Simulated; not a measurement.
Born–Oppenheimer molecular dynamics of CH6AlF2NO (12 atoms, charge 0, multiplicity 1). It starts from a rough guess of a transition structure, not a stationary point.

Level of theory: UKS revPBE/STO-3G.

- ensemble: NVE (velocity Verlet)
- time step: 0.5 fs
- steps asked: 150
- starting velocities drawn for: 100 K
- seed: 719700

Frames 0.5 fs apart, positions in Å.

Velocities at 15.0 fs (Å/ps):

```
Al 12.51 0.99 -4.58
O -5.70 -5.29 2.27
C -9.08 -8.79 -0.58
F 0.08 0.55 -2.56
F 4.47 -1.42 1.41
H -16.88 15.98 17.26
N -8.22 10.99 3.68
H -16.98 4.38 10.31
H 6.00 -21.41 13.41
H -11.95 -21.81 -1.82
H -28.27 21.88 11.06
H -39.50 27.06 14.00
```

```xyz
12
Properties=species:S:1:pos:R:3 time_fs=15.0 energy_less_start_eV=-0.790 T=709
Al -1.275 -0.508 0.612
O 0.365 0.475 0.641
C 0.759 1.634 -0.375
F -1.752 -0.941 2.189
F -2.512 0.065 -0.396
H 0.695 -0.515 0.153
N 0.056 -1.555 -0.192
H 0.434 2.662 0.002
H 1.896 1.717 -0.429
H 0.425 1.488 -1.468
H 0.484 -2.439 0.319
H 0.046 -1.833 -1.262
12
Properties=species:S:1:pos:R:3 time_fs=15.5 energy_less_start_eV=-0.781 T=702
Al -1.268 -0.508 0.609
O 0.362 0.473 0.642
C 0.754 1.629 -0.375
F -1.752 -0.940 2.188
F -2.510 0.064 -0.395
H 0.686 -0.507 0.161
N 0.051 -1.550 -0.190
H 0.425 2.663 0.007
H 1.898 1.706 -0.422
H 0.419 1.477 -1.467
H 0.469 -2.427 0.324
H 0.027 -1.819 -1.253
12
Properties=species:S:1:pos:R:3 time_fs=16.0 energy_less_start_eV=-0.784 T=705
Al -1.262 -0.507 0.607
O 0.360 0.471 0.643
C 0.750 1.625 -0.375
F -1.752 -0.940 2.186
F -2.507 0.063 -0.395
H 0.679 -0.501 0.166
N 0.048 -1.545 -0.189
H 0.416 2.661 0.011
H 1.898 1.694 -0.414
H 0.413 1.466 -1.464
H 0.452 -2.412 0.326
H 0.007 -1.804 -1.240
12
Properties=species:S:1:pos:R:3 time_fs=16.5 energy_less_start_eV=-0.793 T=711
Al -1.257 -0.507 0.605
O 0.357 0.471 0.644
C 0.745 1.620 -0.375
F -1.751 -0.940 2.185
F -2.505 0.062 -0.394
H 0.674 -0.496 0.170
N 0.044 -1.542 -0.187
H 0.407 2.655 0.014
H 1.895 1.681 -0.406
H 0.406 1.455 -1.458
H 0.433 -2.396 0.326
H -0.012 -1.789 -1.225
12
Properties=species:S:1:pos:R:3 time_fs=17.0 energy_less_start_eV=-0.798 T=714
Al -1.251 -0.506 0.603
O 0.355 0.471 0.645
C 0.741 1.615 -0.374
F -1.751 -0.939 2.183
F -2.502 0.061 -0.393
H 0.669 -0.493 0.170
N 0.040 -1.538 -0.186
H 0.397 2.647 0.016
H 1.889 1.667 -0.398
H 0.399 1.444 -1.449
H 0.413 -2.379 0.325
H -0.031 -1.775 -1.208
12
Properties=species:S:1:pos:R:3 time_fs=17.5 energy_less_start_eV=-0.790 T=708
Al -1.246 -0.505 0.601
O 0.352 0.471 0.646
C 0.736 1.610 -0.373
F -1.751 -0.939 2.180
F -2.499 0.060 -0.392
H 0.667 -0.492 0.169
N 0.037 -1.535 -0.185
H 0.388 2.635 0.016
H 1.881 1.653 -0.390
H 0.392 1.434 -1.438
H 0.392 -2.364 0.323
H -0.050 -1.761 -1.191
12
Properties=species:S:1:pos:R:3 time_fs=18.0 energy_less_start_eV=-0.771 T=694
Al -1.241 -0.504 0.599
O 0.350 0.473 0.646
C 0.732 1.605 -0.372
F -1.750 -0.938 2.178
F -2.496 0.059 -0.391
H 0.666 -0.492 0.165
N 0.034 -1.533 -0.184
H 0.378 2.620 0.016
H 1.871 1.638 -0.382
H 0.384 1.423 -1.426
H 0.372 -2.351 0.321
H -0.068 -1.748 -1.176
12
Properties=species:S:1:pos:R:3 time_fs=18.5 energy_less_start_eV=-0.749 T=678
Al -1.236 -0.503 0.598
O 0.348 0.475 0.647
C 0.728 1.599 -0.370
F -1.750 -0.938 2.176
F -2.493 0.059 -0.389
H 0.666 -0.494 0.159
N 0.030 -1.530 -0.183
H 0.369 2.603 0.014
H 1.858 1.624 -0.374
H 0.376 1.413 -1.413
H 0.353 -2.342 0.320
H -0.086 -1.737 -1.164
12
Properties=species:S:1:pos:R:3 time_fs=19.0 energy_less_start_eV=-0.738 T=669
Al -1.232 -0.502 0.596
O 0.346 0.478 0.648
C 0.724 1.594 -0.368
F -1.749 -0.937 2.173
F -2.490 0.057 -0.388
H 0.668 -0.497 0.152
N 0.027 -1.528 -0.182
H 0.359 2.584 0.011
H 1.845 1.609 -0.366
H 0.368 1.403 -1.401
H 0.336 -2.338 0.321
H -0.104 -1.729 -1.158
12
Properties=species:S:1:pos:R:3 time_fs=19.5 energy_less_start_eV=-0.745 T=675
Al -1.227 -0.501 0.595
O 0.344 0.482 0.648
C 0.720 1.588 -0.366
F -1.748 -0.936 2.170
F -2.486 0.056 -0.387
H 0.671 -0.501 0.143
N 0.023 -1.526 -0.181
H 0.350 2.565 0.008
H 1.831 1.596 -0.358
H 0.359 1.392 -1.388
H 0.321 -2.341 0.323
H -0.121 -1.722 -1.157
12
Properties=species:S:1:pos:R:3 time_fs=20.0 energy_less_start_eV=-0.770 T=694
Al -1.224 -0.499 0.594
O 0.343 0.486 0.649
C 0.715 1.582 -0.362
F -1.747 -0.936 2.167
F -2.483 0.055 -0.385
H 0.675 -0.505 0.133
N 0.020 -1.524 -0.180
H 0.340 2.546 0.005
H 1.817 1.582 -0.352
H 0.349 1.382 -1.377
H 0.307 -2.349 0.326
H -0.138 -1.718 -1.161
12
Properties=species:S:1:pos:R:3 time_fs=20.5 energy_less_start_eV=-0.800 T=716
Al -1.220 -0.498 0.593
O 0.341 0.491 0.650
C 0.711 1.575 -0.359
F -1.746 -0.935 2.163
F -2.479 0.054 -0.384
H 0.680 -0.509 0.123
N 0.017 -1.522 -0.180
H 0.329 2.529 0.002
H 1.804 1.570 -0.346
H 0.338 1.371 -1.368
H 0.294 -2.362 0.331
H -0.155 -1.717 -1.170
```

Of the whole run (75 fs, mean temperature of the second half 627 K): The conserved energy stayed within 0.47 meV per atom of its start (net change -0.3 meV per atom), so the integration is sound. The system heated up, since it started high on the potential surface and ran downhill. A run of 0.075 ps of so small a system gives no equilibrium averages. The orbitals stay closed-shell, which can raise the energy where a bond breaks towards radicals; this wasn't checked here. Limits of this set-up: minimal basis.

The run took 8.2 min on 1 thread of Arm Neoverse V2 (shared host), peak memory 0.12 GiB.
